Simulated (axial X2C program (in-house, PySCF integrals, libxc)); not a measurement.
MdSe: the levels of the configuration f12 s1

Calculated with an in-house all-electron X2C program for linear molecules (integrals from PySCF): two-component X2C with atomic mean-field Coulomb and Gaunt terms, basis Md dyall-v3z, Se dyall-v3z (cores contracted in-house). Orbitals come from Hartree–Fock averaged over the configuration Md f12 s1; CI then distributes these electrons over the f, s shells of Md.

R = 2.475 Å (near the minimum of the configuration average).

Active spinors (ω > 0):

| shell | ω | ε (eV) | character |
| --- | --- | --- | --- |
| f | 5/2 | -18.49 | 100% Md f |
| f | 3/2 | -18.23 | 99% Md f |
| f | 1/2 | -17.87 | 97% Md f |
| f | 7/2 | -16.20 | 100% Md f |
| f | 5/2 | -16.08 | 100% Md f |
| f | 3/2 | -15.85 | 99% Md f |
| f | 1/2 | -15.76 | 98% Md f |
| s | 1/2 | -3.78 | 60% Md s, 17% Md p, 15% Md d |

Lowest levels of this model:

| Ω | energy (cm⁻¹) | g∥ | μ (D) | configuration |
| --- | --- | --- | --- | --- |
| 1/2 | 0 | 1.30 | -8.42 | 100% f12 s1 |
| 3/2 | 138 | 3.86 | -8.43 | 100% f12 s1 |
| 5/2 | 396 | 6.34 | -8.44 | 100% f12 s1 |
| 7/2 | 738 | 8.77 | -8.44 | 100% f12 s1 |
| 1/2 | 1126 | 1.05 | -8.42 | 100% f12 s1 |
| 9/2 | 1143 | 11.21 | -8.42 | 100% f12 s1 |
| 3/2 | 1265 | 3.18 | -8.43 | 100% f12 s1 |
| 5/2 | 1566 | 5.38 | -8.44 | 100% f12 s1 |
| 11/2 | 1690 | 13.63 | -8.38 | 100% f12 s1 |
| 7/2 | 2037 | 7.60 | -8.42 | 100% f12 s1 |
| 9/2 | 2626 | 9.82 | -8.39 | 100% f12 s1 |
| 13/2 | 2701 | 15.93 | -8.42 | 100% f12 s1 |
| 11/2 | 3327 | 12.02 | -8.42 | 100% f12 s1 |
| 9/2 | 5244 | 11.20 | -8.43 | 100% f12 s1 |
| 7/2 | 5385 | 8.32 | -8.43 | 100% f12 s1 |
| 5/2 | 5557 | 5.74 | -8.42 | 100% f12 s1 |
| 3/2 | 5768 | 3.13 | -8.41 | 100% f12 s1 |
| 7/2 | 5893 | 7.72 | -8.43 | 99% f12 s1 |
| 1/2 | 5969 | 0.95 | -8.43 | 100% f12 s1 |
| 5/2 | 6163 | 5.62 | -8.43 | 100% f12 s1 |
| 3/2 | 6303 | 3.68 | -8.41 | 100% f12 s1 |
| 1/2 | 6451 | 1.32 | -8.43 | 100% f12 s1 |
| 9/2 | 16838 | 10.24 | -8.34 | 100% f12 s1 |
| 11/2 | 17739 | 12.25 | -8.38 | 100% f12 s1 |

g∥ is the magnitude of 2⟨Lz + ge Sz⟩ for the +Ω component. μ is positive if the Se end is positive.

Problem. From Ω and g∥ of the lowest level, whose 2⟨Lz + ge Sz⟩ is positive, find ⟨Sz⟩ and ⟨Lz⟩ (ge = 2.0023).

Solution. Ω = ⟨Lz⟩ + ⟨Sz⟩ = 1/2 and ⟨Lz⟩ + ge⟨Sz⟩ = 0.650, so ⟨Sz⟩ = 0.15 and ⟨Lz⟩ = 0.35.

Occupations of the active spinors in the lowest level by ω, shell by shell in order of energy: -7/2: 0.99; -5/2: 1.00 0.81; -3/2: 0.98 0.39; -1/2: 0.97 0.84 0.43; 1/2: 0.98 0.58 0.57; 3/2: 0.99 0.53; 5/2: 1.00 0.94; 7/2: 1.00. The leading determinant has weight 0.33 among 67.

This point took 3.8 s on 1 thread of Arm Neoverse V1, on a shared host.

There is no dynamic correlation: spin–orbit spacings and, for f shells, spacings inside one term are the most reliable numbers, splittings between terms come out too wide, and energies between configurations are not reliable, so the lowest level need not be the ground state of the molecule. At most 4 roots were kept for each Ω > 0 (twice that for Ω = 0) within 2.2 eV of the lowest, so higher up levels can be missing between those listed; levels with Ω > 0 are doubly degenerate and listed once, Ω = 0 levels singly. Along the bond the averaged SCF switches between close solutions, so this one may not be the lowest.
